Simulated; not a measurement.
Values are calculated unless marked as measured or tabulated.
Lr, 103 electrons, occupied as [Rn] 5f14 6d1 7s2 (not the ground configuration).

Code: a radial shooting solver on a logarithmic mesh with Libxc functionals. Model: Dirac Kohn-Sham, PBE, spin-unpolarised, spherical densities, finite nucleus; open shells are shared between the two j in proportion to 2j + 1; Fermi nuclear charge, rms radius 5.95 fm (estimated from 0.836 A^(1/3) + 0.57 fm).

Energy parts (eV):
part                       energy
total                 -1026589.94
kinetic                1351055.10
electron-nucleus      -2737838.57
Hartree                 376368.34
exchange-correlation    -16174.81

Orbitals (lengths in bohr, moments of r in powers of bohr; <r^-3> diverges for s and p1/2; r(90%) holds 90 % of the orbital's charge):
| orbital | occ. | eigenvalue (eV) | r(90%) | <r^2> | <r> | <r^-3> |
|---|---|---|---|---|---|---|
| 1s1/2 | 2 | -153251.1 | 0.0215 | 0.0001871 | 0.01143 | - |
| 2s1/2 | 2 | -29938.05 | 0.0753 | 0.002700 | 0.04704 | - |
| 2p1/2 | 2 | -29040.53 | 0.0643 | 0.001800 | 0.03733 | - |
| 2p3/2 | 4 | -22210.46 | 0.0801 | 0.002952 | 0.04918 | 53710 |
| 3s1/2 | 2 | -7817.580 | 0.183 | 0.01760 | 0.1234 | - |
| 3p1/2 | 2 | -7393.131 | 0.175 | 0.01557 | 0.1149 | - |
| 3p3/2 | 4 | -5773.736 | 0.204 | 0.02157 | 0.1361 | 14020 |
| 3d3/2 | 4 | -5107.251 | 0.181 | 0.01594 | 0.1165 | 2523 |
| 3d5/2 | 6 | -4803.730 | 0.189 | 0.01750 | 0.1225 | 1801 |
| 4s1/2 | 2 | -2116.091 | 0.381 | 0.07984 | 0.2656 | - |
| 4p1/2 | 2 | -1915.412 | 0.380 | 0.07835 | 0.2620 | - |
| 4p3/2 | 4 | -1470.021 | 0.435 | 0.1035 | 0.3018 | 3936 |
| 4d3/2 | 4 | -1154.475 | 0.435 | 0.1000 | 0.2947 | 681.2 |
| 4d5/2 | 6 | -1076.866 | 0.451 | 0.1075 | 0.3059 | 470.8 |
| 4f5/2 | 6 | -661.1101 | 0.440 | 0.09570 | 0.2873 | 123.9 |
| 4f7/2 | 8 | -639.1752 | 0.447 | 0.09911 | 0.2926 | 114.0 |
| 5s1/2 | 2 | -494.3711 | 0.755 | 0.3216 | 0.5361 | - |
| 5p1/2 | 2 | -409.6117 | 0.781 | 0.3401 | 0.5500 | - |
| 5p3/2 | 4 | -291.3487 | 0.899 | 0.4500 | 0.6329 | 1037 |
| 5d3/2 | 4 | -167.5253 | 0.996 | 0.5358 | 0.6868 | 155.6 |
| 5d5/2 | 6 | -150.2141 | 1.04 | 0.5802 | 0.7146 | 105.1 |
| 6s1/2 | 2 | -70.0345 | 1.68 | 1.550 | 1.177 | - |
| 6p1/2 | 2 | -44.1885 | 1.88 | 1.917 | 1.304 | - |
| 6p3/2 | 4 | -25.8581 | 2.33 | 2.881 | 1.595 | 145.2 |
| 5f5/2 | 6 | -12.9292 | 1.55 | 1.168 | 0.9781 | 15.78 |
| 5f7/2 | 8 | -10.2801 | 1.62 | 1.267 | 1.015 | 13.97 |
| 7s1/2 | 2 | -5.1807 | 5.16 | 13.82 | 3.484 | - |
| 6d3/2 | 0.4 | -1.7387 | 5.12 | 11.83 | 3.060 | 6.316 |
| 6d5/2 | 0.6 | -1.1158 | 6.01 | 16.05 | 3.531 | 3.395 |

The highest occupied level is 6d5/2 at -1.116 eV. The density falls to 0.001 e/bohr^3 at r = 5.02 bohr. Summed over all electrons, <r^2> = 89.84 bohr^2, which gives a Langevin (diamagnetic) susceptibility term of -71.2 x 10^-6 cm^3/mol.

Cost: the calculation behind this needed 0.31 s on one thread (processor not recorded).
